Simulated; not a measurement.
A structure relaxed at PBE-D4/def2-SVP, charge 0, singlet:

```xyz
10

C    -0.598   -1.435    0.658
C     0.854   -1.036    1.028
C    -0.277   -0.359    1.493
C    -0.630    1.675    0.660
C     0.505   -0.002   -2.002
C    -0.398    1.998   -0.616
C     0.630   -1.083   -1.295
C    -0.700    0.957    1.727
C     0.558   -1.847   -0.186
C     0.057    1.132   -1.467
```

Problem. Give its formula and point group.

Solution. the cluster C10. Point group Cs (tolerance 0.1 Å).

Problem. Summarise the bond lengths by kind (pairs closer than 1.2 times the sum of covalent radii, bridged metal pairs left out).

Solution. 12 × C–C 1.29 to 1.55 Å.

The restricted singlet is unstable towards broken spin symmetry in Hartree–Fock (as tested in another run); at PBE-D4/def2-SVP this wasn't settled. Another isomer (singlet) lies 4.16 eV lower at PBE0-D4/def2-TZVP; other spin states weren't run for this one.

Time and hardware: the PBE-D4/def2-SVP relaxation behind this (10 atoms in its input) needed 24 s of wall time on 4 threads of Arm Neoverse V2. The host was shared with other jobs. The program was a development build.
